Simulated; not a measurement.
Ionisation ladder of thorium, from Th XXIII to Th XLIV. Each ion is in the ground configuration listed by NIST, and IE = E(next ion) - E(this ion). All-electron calculation, scalar-relativistic Kohn-Sham, BLYP, spin-polarised, spherical densities, finite nucleus; open shells are filled with parallel spins first (spin-orbit coupling, left out, can overturn this in heavy ions); Fermi nuclear charge, rms radius 5.7848 fm. Program: a radial shooting solver on a logarithmic mesh with Libxc functionals.

[
 {"species": "Th XXIII", "configuration": "[Xe] 4f14", "E (hartree)": "-26258.4462", "IE, Delta-SCF (eV)": "647.78", "-e(HOMO) (eV)": "633.13", "HOMO": "5p", "<r> HOMO (bohr)": "0.725", "IE, NIST (eV)": "650", "kind": "theory", "error (eV)": "-2.2"},
 {"species": "Th XXIV", "configuration": "[Kr] 4d10 4f14 5s2 5p5", "E (hartree)": "-26234.6407", "IE, Delta-SCF (eV)": "678.10", "-e(HOMO) (eV)": "663.44", "HOMO": "5p down", "<r> HOMO (bohr)": "0.719", "IE, NIST (eV)": "680", "kind": "theory", "error (eV)": "-1.9"},
 {"species": "Th XXV", "configuration": "[Kr] 4d10 4f14 5s2 5p4", "E (hartree)": "-26209.7210", "IE, Delta-SCF (eV)": "708.50", "-e(HOMO) (eV)": "693.79", "HOMO": "5p down", "<r> HOMO (bohr)": "0.713", "IE, NIST (eV)": "720", "kind": "theory", "error (eV)": "-11.5"},
 {"species": "Th XXVI", "configuration": "[Kr] 4d10 4f14 5s2 5p3", "E (hartree)": "-26183.6840", "IE, Delta-SCF (eV)": "746.30", "-e(HOMO) (eV)": "731.11", "HOMO": "5p up", "<r> HOMO (bohr)": "0.708", "IE, NIST (eV)": "750", "kind": "theory", "error (eV)": "-3.7"},
 {"species": "Th XXVII", "configuration": "[Kr] 4d10 4f14 5s2 5p2", "E (hartree)": "-26156.2580", "IE, Delta-SCF (eV)": "777.80", "-e(HOMO) (eV)": "762.60", "HOMO": "5p up", "<r> HOMO (bohr)": "0.702", "IE, NIST (eV)": "830", "kind": "theory", "error (eV)": "-52.2"},
 {"species": "Th XXVIII", "configuration": "[Kr] 4d10 4f14 5s2 5p1", "E (hartree)": "-26127.6745", "IE, Delta-SCF (eV)": "809.20", "-e(HOMO) (eV)": "794.11", "HOMO": "5p up", "<r> HOMO (bohr)": "0.697", "IE, NIST (eV)": "870", "kind": "theory", "error (eV)": "-60.8"},
 {"species": "Th XXIX", "configuration": "[Kr] 4d10 4f14 5s2", "E (hartree)": "-26097.9368", "IE, Delta-SCF (eV)": "952.16", "-e(HOMO) (eV)": "935.82", "HOMO": "5s", "<r> HOMO (bohr)": "0.640", "IE, NIST (eV)": "970", "kind": "theory", "error (eV)": "-17.8"},
 {"species": "Th XXX", "configuration": "[Kr] 4d10 4f14 5s1", "E (hartree)": "-26062.9455", "IE, Delta-SCF (eV)": "989.56", "-e(HOMO) (eV)": "972.91", "HOMO": "5s up", "<r> HOMO (bohr)": "0.636", "IE, NIST (eV)": "1010", "kind": "theory", "error (eV)": "-20.4"},
 {"species": "Th XXXI", "configuration": "[Kr] 4d10 4f14", "E (hartree)": "-26026.5798", "IE, Delta-SCF (eV)": "1157.3", "-e(HOMO) (eV)": "1128.0", "HOMO": "4f", "<r> HOMO (bohr)": "0.353", "IE, NIST (eV)": "1090", "kind": "theory", "error (eV)": "+67.3"},
 {"species": "Th XXXII", "configuration": "[Kr] 4d10 4f13", "E (hartree)": "-25984.0490", "IE, Delta-SCF (eV)": "1217.3", "-e(HOMO) (eV)": "1187.5", "HOMO": "4f down", "<r> HOMO (bohr)": "0.349", "IE, NIST (eV)": "1160", "kind": "theory", "error (eV)": "+57.3"},
 {"species": "Th XXXIII", "configuration": "[Kr] 4d10 4f12", "E (hartree)": "-25939.3145", "IE, Delta-SCF (eV)": "1278.3", "-e(HOMO) (eV)": "1248.0", "HOMO": "4f down", "<r> HOMO (bohr)": "0.345", "IE, NIST (eV)": "1240", "kind": "theory", "error (eV)": "+38.3"},
 {"species": "Th XXXIV", "configuration": "[Kr] 4d10 4f11", "E (hartree)": "-25892.3386", "IE, Delta-SCF (eV)": "1340.3", "-e(HOMO) (eV)": "1309.5", "HOMO": "4f down", "<r> HOMO (bohr)": "0.341", "IE, NIST (eV)": "1310", "kind": "theory", "error (eV)": "+30.3"},
 {"species": "Th XXXV", "configuration": "[Kr] 4d10 4f10", "E (hartree)": "-25843.0842", "IE, Delta-SCF (eV)": "1403.3", "-e(HOMO) (eV)": "1372.0", "HOMO": "4f down", "<r> HOMO (bohr)": "0.338", "IE, NIST (eV)": "1380", "kind": "theory", "error (eV)": "+23.3"},
 {"species": "Th XXXVI", "configuration": "[Kr] 4d10 4f9", "E (hartree)": "-25791.5153", "IE, Delta-SCF (eV)": "1467.2", "-e(HOMO) (eV)": "1435.5", "HOMO": "4f down", "<r> HOMO (bohr)": "0.334", "IE, NIST (eV)": "1460", "kind": "theory", "error (eV)": "+7.2"},
 {"species": "Th XXXVII", "configuration": "[Kr] 4d10 4f8", "E (hartree)": "-25737.5966", "IE, Delta-SCF (eV)": "1532.1", "-e(HOMO) (eV)": "1500.0", "HOMO": "4f down", "<r> HOMO (bohr)": "0.331", "IE, NIST (eV)": "1530", "kind": "theory", "error (eV)": "+2.1"},
 {"species": "Th XXXVIII", "configuration": "[Kr] 4d10 4f7", "E (hartree)": "-25681.2937", "IE, Delta-SCF (eV)": "1614.1", "-e(HOMO) (eV)": "1581.0", "HOMO": "4f up", "<r> HOMO (bohr)": "0.326", "IE, NIST (eV)": "1600", "kind": "theory", "error (eV)": "+14.1"},
 {"species": "Th XXXIX", "configuration": "[Kr] 4d10 4f6", "E (hartree)": "-25621.9762", "IE, Delta-SCF (eV)": "1681.9", "-e(HOMO) (eV)": "1648.4", "HOMO": "4f up", "<r> HOMO (bohr)": "0.323", "IE, NIST (eV)": "1680", "kind": "theory", "error (eV)": "+1.9"},
 {"species": "Th XL", "configuration": "[Kr] 4d10 4f5", "E (hartree)": "-25560.1665", "IE, Delta-SCF (eV)": "1750.7", "-e(HOMO) (eV)": "1716.7", "HOMO": "4f up", "<r> HOMO (bohr)": "0.320", "IE, NIST (eV)": "1760", "kind": "theory", "error (eV)": "-9.3"},
 {"species": "Th XLI", "configuration": "[Kr] 4d10 4f4", "E (hartree)": "-25495.8294", "IE, Delta-SCF (eV)": "1820.4", "-e(HOMO) (eV)": "1786.0", "HOMO": "4f up", "<r> HOMO (bohr)": "0.317", "IE, NIST (eV)": "1830", "kind": "theory", "error (eV)": "-9.6"},
 {"species": "Th XLII", "configuration": "[Kr] 4d10 4f3", "E (hartree)": "-25428.9306", "IE, Delta-SCF (eV)": "1891.0", "-e(HOMO) (eV)": "1856.2", "HOMO": "4f up", "<r> HOMO (bohr)": "0.314", "IE, NIST (eV)": "1910", "kind": "theory", "error (eV)": "-19.0"},
 {"species": "Th XLIII", "configuration": "[Kr] 4d10 4f2", "E (hartree)": "-25359.4366", "IE, Delta-SCF (eV)": "1962.5", "-e(HOMO) (eV)": "1927.3", "HOMO": "4f up", "<r> HOMO (bohr)": "0.311", "IE, NIST (eV)": "1980", "kind": "theory", "error (eV)": "-17.5"},
 {"species": "Th XLIV", "configuration": "[Kr] 4d10 4f1", "E (hartree)": "-25287.3145", "IE, Delta-SCF (eV)": "2034.9", "-e(HOMO) (eV)": "1999.3", "HOMO": "4f up", "<r> HOMO (bohr)": "0.308", "IE, NIST (eV)": "2060", "kind": "theory", "error (eV)": "-25.1"}
]

Reference values: NIST Atomic Spectra Database (exp. = measured, semi-emp. = semi-empirical, theory = theoretical value adopted there). The ionisation energy per charge of the ion left behind rises most, in proportion, at Th XXIX ([Kr] 4d10 4f14 5s2), from 28.900 to 32.833 eV. Open shells are spherical and high-spin; term and fine-structure splittings are not resolved. Spin-orbit splitting is averaged out at the scalar-relativistic level.

Cost: 23 timed runs behind this took 0.21 to 0.28 s of wall time each (median 0.23 s), on one thread (processor not recorded).
